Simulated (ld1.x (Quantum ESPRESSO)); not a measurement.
**A failed generation for actinium (Ac)**

Input:

```
&input
   title='Ac', zed=89., rel=1, dft='PBE', iswitch=3,
   config='[Rn] 5f-2 6d2 7s1 7p0',
   nld=4, rlderiv=3.40, eminld=-2.0, emaxld=5.0, deld=0.02
 /
 &inputp
   pseudotype=2, tm=.true., lloc=-2, rcloc=3.08,
   nlcc=.true., rcore=2.80,
   file_pseudopw='Ac.UPF', file_wfcaegen='ae.wfc', file_wfcncgen='nc.wfc', file_beta='beta', file_chi='chi'
 /
4
7S  1  0   1.00   0.00  2.10  2.10  0.0
7P  2  1   0.00   0.00  3.08  3.08  0.0
6D  3  2   2.00   0.00  3.12  3.12  0.0
5F  4  3  -2.00   0.20  2.56  2.56  0.0
 &test
   configts(1)='6d2 7s1 7p0'
 /
```

```bash
ld1.x < Ac.in > Ac.out
```

End of the output:

```
       Warning: n=3, l=2 expected 0 nodes, found 1
       Setting wfc to zero for this iteration
       (This warning will only be printed once per wavefunction)

 %%%%%%%%%%%%%%%%%%%%%%%%%%%%%%%%%%%%%%%%%%%%%%%%%%%%%%%%%%%%%%%%%%%%%%%%%%%%%%
     Error in routine run_pseudo (1):
     Errors in PS-KS equation
 %%%%%%%%%%%%%%%%%%%%%%%%%%%%%%%%%%%%%%%%%%%%%%%%%%%%%%%%%%%%%%%%%%%%%%%%%%%%%%

     stopping ...
```

Question: Why did it fail, and what change makes it run?

Answer: The run stopped because the pseudo-atom solver did not find the valence states with the expected number of nodes, which is the usual sign of a ghost state. A run that differs only in the following succeeds: all radii but the core radius scaled by about 1.33 (s 2.80, p 4.10, d 4.15, f 3.40 bohr); local potential all-electron potential smoothed inside 4.10 bohr (lloc = -2). The answer isn't unique; the calculation gave this one.

Time and hardware: of two timed runs behind this (1 unconverged or failed), the shorter lasted 0.67 s of wall time and the longer 2.3 s, on one thread (processor not recorded). The version of Quantum ESPRESSO was 7.5.
